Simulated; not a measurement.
Problem. The thorium ion Th2+ is in [Rn] 5f(5/2: 1, 7/2: 0) 7s1. Method: Dirac Kohn-Sham, BLYP, spin-unpolarised, spherical densities, finite nucleus; Fermi nuclear charge, rms radius of each element as measured or else 0.836 A^(1/3) + 0.57 fm; computed with a radial shooting solver on a logarithmic mesh with Libxc functionals. Sub-shells are occupied by j as written (lower j first in brackets). One electron is removed from 7s1/2, 6p3/2, 6p1/2, 5f5/2 in turn, with full relaxation. Which removal costs least, and what does each cost?

Solution. 7s1/2 18.057 eV; 5f5/2 21.170 eV; 6p3/2 38.261 eV; 6p1/2 46.360 eV. The 7s1/2 electron leaves first.

Timing: 5 timed runs behind this took 0.27 to 0.29 s of wall time each (median 0.28 s), on one thread (processor not recorded).
